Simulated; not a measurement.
`CC(=N)[SeH]` + `[SiH3]Cl` → `N=C([SeH])[SiH2]Cl` + CH₄  (formal exchange of groups at a C–C bond)

Program: an electronic-structure code. Geometries: PBE0-D4/def2-TZVP. ΔE: electronic, gas phase. CCSD(T)/CBS adds triple-zeta CCSD(T) − MP2 to the extrapolated MP2 energy (def2 sets, frozen cores). This one scheme is used for every species. Functionals use def2-TZVPP. B3LYP here is the variant with VWN-RPA as its local correlation; programs differ in this. For Se outer-core shells are correlated without core-valence functions, which leaves a few kJ/mol of doubt a bond. Scalar relativity is left out up to krypton. Each species was taken in one conformer, which may not be the lowest.

| level | ΔE (kcal/mol) | difference from CCSD(T)/CBS |
| --- | --- | --- |
| PBE-D4 | -6.7 | -0.8 |
| r2SCAN-D4 | -6.0 | -0.1 |
| B3LYP-D4 | -6.5 | -0.6 |
| ωB97M-V | -5.8 | 0.1 |
| PBE | -5.6 | 0.3 |
| r2SCAN | -5.7 | 0.2 |
| PBE0 | -4.7 | 1.2 |
| HF/def2-TZVPP | -1.6 | 4.3 |
| MP2/def2-TZVPP | -5.7 | 0.2 |
| CCSD/def2-TZVPP | -4.6 | 1.3 |
| CCSD(T)/def2-TZVPP | -5.3 | 0.6 |
| HF/def2-QZVPP | -1.5 | 4.4 |
| SCS-MP2/def2-QZVPP | -5.1 | 0.8 |
| HF/CBS(def2) | -1.5 | 4.4 |
| MP2/CBS(def2) | -6.3 | -0.4 |
| CCSD/CBS(def2) | -5.1 | 0.8 |
| CCSD(T)/CBS | -5.9 | 0 |

Largest T1 diagnostic among the species: 0.012.

In def2-TZVPP, CCSD(T) changes the Hartree–Fock value by −3.8 kcal/mol (the triples alone add −0.7 kcal/mol) and MP2 changes it by −4.2 kcal/mol. The D4 term adds −1.8 kcal/mol with B3LYP and −1.0 kcal/mol with PBE0; it sums over pairs of atoms, weighted by their polarisabilities, and B3LYP, whose exchange is more repulsive, gets the larger term. From PBE to PBE0 (25 % exact exchange), in def2-TZVPP and without D4, ΔE moves by +0.9 kcal/mol.

CCSD(T)/CBS has its own doubt, a few kJ/mol and more with outer-core shells, so smaller differences from it don't rank the levels.

Wall-clock times of runs on species here (5 to 9 atoms): PBE-D4/def2-TZVPP single point (4 runs), 0.3 to 3.2 s each; r2SCAN-D4/def2-TZVPP single point (4 runs), 0.6 to 7.5 s each; PBE0-D4/def2-TZVP vibrational analysis (3 runs), 1.7 to 84 s each; CCSD(T)/def2-TZVPP single point (4 runs), 0.55 s to 4.5 min each. They ran on 2 to 4 threads of Arm Neoverse V1 or Arm Neoverse V2 (where recorded). Some hosts were shared with other jobs. The program was a development build.
